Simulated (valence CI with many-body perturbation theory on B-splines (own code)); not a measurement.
E1 line list for Hs XCIV

Computed by configuration interaction combined with many-body perturbation theory (CI+MBPT): five valence electrons over a frozen Dirac-Fock core [Ne], a basis of 11 s, 11 p, 10 d, 8 f, 5 g, 2 h functions for each j, with the one-electron correlation potential Σ1 (screened to all orders), the two-electron term Σ2, the three-electron term Σ3, Breit, model QED; selected single and double excitations, second order for the rest, scaled by the run's own slope (own B-spline code, finite nucleus).

The last digits are not significant, and no measured levels were compared; by estimate large intervals hold to a few tenths of a per cent, small ones and those within an open d or f shell to about a per cent. Among the levels kept, up to 3800 cm⁻¹ of a level comes from second order outside the variational space, and about a tenth of that is noise between levels of different J, which matters for small intervals.

Lines 51 to 100 of 573 in falling wavelength, among levels below 6283.0 eV, chosen from the strongest by gf and those to the six lowest levels. Wavelengths and rates use the calculated energies. Electric multipoles are in the length gauge, E1 and E2 with the static RPA response of the core. Weak lines are less certain than strong ones. Lines between different terms over intervals too small for the method are left out, as are lines whose strength nearly cancels. Where a level lies close to another of its J and parity, the split of strength between their lines is uncertain. The highest levels of a list are the least certain.

Levels are named by their leading jj configuration (3d3/2^4 stands for four electrons in 3d with j = 3/2), which in mixed levels can hold well under half, so a name can repeat and another be missing. Letters in brackets count levels of one name in rising energy.

```
λ vac (nm)                               Upper                               Lower   A (s⁻¹)  log gf  Branch %
     3.280       (3p1/2^2 3p3/2^2 3d3/2) J=7/2      (3s 3p1/2 3p3/2^2 3d3/2) J=9/2  1.79e+11   -0.64       0.3
     3.267  (3s^2 3p1/2 3p3/2 3d3/2) J=1/2 [b]          (3s^2 3p1/2 3p3/2^2) J=3/2  1.54e+10   -2.31       0.3
     3.252  (3s^2 3p1/2 3p3/2 3d3/2) J=3/2 [b]          (3s^2 3p1/2 3p3/2^2) J=3/2  1.17e+09   -3.13       0.0
     3.229       (3p1/2^2 3p3/2 3d3/2^2) J=3/2  (3s 3p1/2 3p3/2 3d3/2^2) J=5/2 [a]  1.26e+11   -1.11       2.4
     3.120       (3p1/2^2 3p3/2 3d3/2^2) J=5/2  (3s 3p1/2 3p3/2 3d3/2^2) J=7/2 [a]  1.12e+11   -1.01       0.4
     3.009       (3p1/2^2 3p3/2^2 3d3/2) J=5/2  (3s 3p1/2 3p3/2^2 3d3/2) J=7/2 [a]  8.61e+10   -1.15       0.1
     2.907  (3s^2 3p1/2 3p3/2 3d3/2) J=1/2 [c]          (3s^2 3p1/2 3p3/2^2) J=1/2  1.03e+10   -2.58       0.0
     2.902  (3s^2 3p1/2 3p3/2 3d3/2) J=5/2 [b]          (3s^2 3p1/2 3p3/2^2) J=5/2  9.18e+09   -2.16       0.0
     2.851  (3s^2 3p1/2 3p3/2 3d3/2) J=3/2 [c]          (3s^2 3p1/2 3p3/2^2) J=1/2  4.14e+09   -2.70       0.0
     2.798  (3s^2 3p1/2 3p3/2 3d3/2) J=5/2 [b]          (3s^2 3p1/2 3p3/2^2) J=3/2  2.29e+09   -2.79       0.0
     2.687  (3s^2 3p1/2 3p3/2 3d3/2) J=3/2 [c]          (3s^2 3p1/2 3p3/2^2) J=5/2  1.98e+10   -2.07       0.0
     2.644  (3s^2 3p1/2 3p3/2 3d3/2) J=1/2 [c]          (3s^2 3p1/2 3p3/2^2) J=3/2  2.18e+10   -2.34       0.0
     2.598  (3s^2 3p1/2 3p3/2 3d3/2) J=3/2 [c]          (3s^2 3p1/2 3p3/2^2) J=3/2  2.39e+09   -3.01       0.0
     1.631          (3s 3p1/2^2 3d5/2^2) J=7/2  (3s^2 3p1/2 3d3/2 3d5/2) J=5/2 [c]  6.03e+11   -0.72      12.0
     1.528  (3s^2 3p1/2 3p3/2 3d5/2) J=3/2 [a]          (3s^2 3p1/2 3p3/2^2) J=1/2  1.36e+10   -2.72       0.6
     1.522  (3s^2 3p1/2 3p3/2 3d5/2) J=7/2 [a]          (3s^2 3p1/2 3p3/2^2) J=5/2  7.23e+09   -2.70       9.7
     1.518          (3s 3p1/2^2 3d5/2^2) J=9/2  (3s^2 3p1/2 3d3/2 3d5/2) J=7/2 [a]  2.75e+11   -1.02       5.8
     1.515  (3s^2 3p3/2 3d3/2 3d5/2) J=5/2 [a]      (3s^2 3p3/2^2 3d3/2) J=3/2 [b]  3.41e+11   -1.15       0.3
     1.511  (3s 3p1/2^2 3d3/2 3d5/2) J=7/2 [b]  (3s 3p1/2^2 3p3/2 3d3/2) J=5/2 [b]  1.27e+12   -0.46      45.9
     1.493          (3s^2 3p3/2^2 3d5/2) J=1/2                (3s^2 3p3/2^3) J=3/2  1.14e+12   -1.12      67.8
     1.493          (3s 3p1/2^2 3d5/2^2) J=5/2  (3s 3p1/2^2 3p3/2 3d5/2) J=3/2 [b]  7.36e+11   -0.83      13.8
     1.490          (3s 3p1/2^2 3d5/2^2) J=9/2  (3s 3p1/2^2 3p3/2 3d5/2) J=7/2 [b]  4.57e+11   -0.82       9.6
     1.489          (3s^2 3p1/2 3d5/2^2) J=3/2      (3s^2 3p1/2 3p3/2 3d5/2) J=1/2  1.20e+12   -0.80      20.3
     1.480  (3s^2 3p1/2 3p3/2 3d5/2) J=3/2 [a]          (3s^2 3p1/2 3p3/2^2) J=5/2  1.81e+11   -1.62       8.6
     1.478  (3s^2 3p3/2 3d3/2 3d5/2) J=3/2 [a]          (3s^2 3p3/2^2 3d3/2) J=1/2  6.95e+11   -1.04       0.4
     1.478          (3s^2 3p1/2 3d5/2^2) J=9/2  (3s^2 3p1/2 3p3/2 3d5/2) J=7/2 [b]  3.49e+12    0.06      72.0
     1.477          (3s^2 3p1/2 3d5/2^2) J=7/2  (3s^2 3p1/2 3p3/2 3d5/2) J=5/2 [b]  3.60e+12   -0.03      64.7
     1.477          (3s^2 3p1/2 3d5/2^2) J=5/2  (3s^2 3p1/2 3p3/2 3d5/2) J=3/2 [b]  1.38e+12   -0.57      25.2
     1.476          (3s 3p1/2^2 3d5/2^2) J=7/2  (3s^2 3p1/2 3d3/2 3d5/2) J=5/2 [b]  1.66e+12   -0.36      33.1
     1.470  (3s^2 3p3/2 3d3/2 3d5/2) J=9/2 [a]          (3s^2 3p3/2^2 3d3/2) J=7/2  5.35e+11   -0.76       0.3
     1.470  (3s^2 3p1/2 3p3/2 3d5/2) J=5/2 [a]          (3s^2 3p1/2 3p3/2^2) J=5/2  1.16e+12   -0.65      63.9
     1.465  (3s^2 3p1/2 3d3/2 3d5/2) J=7/2 [a]      (3s^2 3p1/2 3p3/2 3d3/2) J=7/2  5.26e+11   -0.87       8.4
     1.463  (3s^2 3p3/2 3d3/2 3d5/2) J=3/2 [a]      (3s^2 3p3/2^2 3d3/2) J=3/2 [a]  6.90e+11   -1.05       0.4
     1.462  (3s 3p1/2^2 3d3/2 3d5/2) J=7/2 [a]      (3s 3p1/2^2 3p3/2 3d3/2) J=7/2  2.71e+11   -1.16      10.9
     1.462  (3s^2 3p1/2 3d3/2 3d5/2) J=5/2 [c]  (3s^2 3p1/2 3p3/2 3d3/2) J=3/2 [c]  2.46e+12   -0.33       1.1
     1.461  (3s 3p1/2 3p3/2^2 3d5/2) J=3/2 [b]            (3s 3p1/2 3p3/2^3) J=5/2  1.24e+12   -0.80       3.7
     1.461  (3s 3p1/2^2 3p3/2 3d5/2) J=3/2 [a]  (3s^2 3p1/2 3p3/2 3d3/2) J=3/2 [a]  7.10e+11   -1.04       8.8
     1.457          (3s 3p1/2^2 3d5/2^2) J=9/2  (3s 3p1/2^2 3p3/2 3d5/2) J=7/2 [a]  2.54e+12   -0.09      53.1
     1.456          (3s 3p1/2^2 3d5/2^2) J=3/2  (3s 3p1/2^2 3p3/2 3d5/2) J=3/2 [b]  6.42e+11   -1.09      11.6
     1.455  (3s 3p1/2^2 3d3/2 3d5/2) J=3/2 [b]  (3s 3p1/2^2 3p3/2 3d3/2) J=1/2 [b]  6.68e+11   -1.07      23.6
     1.453  (3s^2 3p1/2 3p3/2 3d5/2) J=3/2 [a]          (3s^2 3p1/2 3p3/2^2) J=3/2  1.60e+12   -0.69      76.0
     1.451          (3s 3p1/2^2 3d5/2^2) J=3/2      (3s 3p1/2^2 3p3/2 3d5/2) J=1/2  9.50e+11   -0.92      17.2
     1.451          (3s^2 3p1/2 3d5/2^2) J=5/2  (3s^2 3p1/2 3p3/2 3d5/2) J=7/2 [b]  6.99e+11   -0.88      12.8
     1.450  (3s^2 3p3/2 3d3/2 3d5/2) J=5/2 [a]          (3s^2 3p3/2^2 3d3/2) J=5/2  1.13e+12   -0.67       0.9
     1.450  (3s^2 3p3/2 3d3/2 3d5/2) J=5/2 [c]      (3s^2 3p3/2^2 3d3/2) J=3/2 [b]  3.83e+11   -1.14       0.2
     1.449          (3s 3p1/2^2 3d5/2^2) J=7/2  (3s^2 3p1/2 3d3/2 3d5/2) J=5/2 [a]  8.93e+11   -0.65      17.8
     1.449  (3s 3p1/2 3p3/2^2 3d5/2) J=3/2 [c]            (3s 3p1/2 3p3/2^3) J=1/2  7.55e+11   -1.02       2.7
     1.444  (3s^2 3p3/2 3d3/2 3d5/2) J=3/2 [b]      (3s^2 3p3/2^2 3d3/2) J=3/2 [b]  1.79e+12   -0.65       1.3
     1.444  (3s 3p1/2^2 3d3/2 3d5/2) J=5/2 [b]  (3s 3p1/2^2 3p3/2 3d3/2) J=3/2 [b]  1.14e+12   -0.67      41.5
     1.443  (3s 3p1/2 3p3/2^2 3d5/2) J=1/2 [c]        (3s 3p1/2 3p3/2^3) J=3/2 [b]  1.43e+12   -1.05       3.5
```

How does gf follow from A for the line at 1.476 nm?

gf = 1.4992 × (2J+1)_upper × A / σ², with σ = 6773997 cm⁻¹ and 2J+1 = 8: gf = 0.433.

The calculation behind this needed 2.5 min (wall time) on one thread of Arm Neoverse V1. The host was shared with other jobs, which can slow a run.
